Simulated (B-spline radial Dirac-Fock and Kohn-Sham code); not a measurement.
Model: relativistic Hartree-Fock (Dirac-Fock) wave functions, averaged over the configuration. Program: a radial B-spline solver.

Q: This computed X-ray form factor belongs to an atom or ion in its tabulated ground configuration. Which?

```tsv
sin θ/λ (Å⁻¹)	f₀
0.06	56.923
0.09	56.828
0.17	56.390
0.26	55.587
0.48	52.388
0.6	50.031
1.4	30.941
1.73	24.668
2.65	15.634
```

A: Lr⁴⁶⁺, with 57 electrons in [Kr] 4d10 4f11. f₀ tends to the number of electrons as s goes to zero, which the first rows give only roughly, and the rate of fall reflects the nuclear charge, 103.

Q: This computed X-ray form factor belongs to an atom or ion in its tabulated ground configuration. Which?

```csv
sin θ/λ (Å⁻¹),f₀
0.05,7.000
0.25,6.989
0.5,6.954
1,6.819
1.4,6.653
2.5,5.977
4,4.788
5,4.001
6,3.311
```

A: Hg⁷³⁺, with 7 electrons in [He] 2s2 2p3. f₀ tends to the number of electrons as s goes to zero, which the first rows give only roughly, and the rate of fall reflects the nuclear charge, 80.
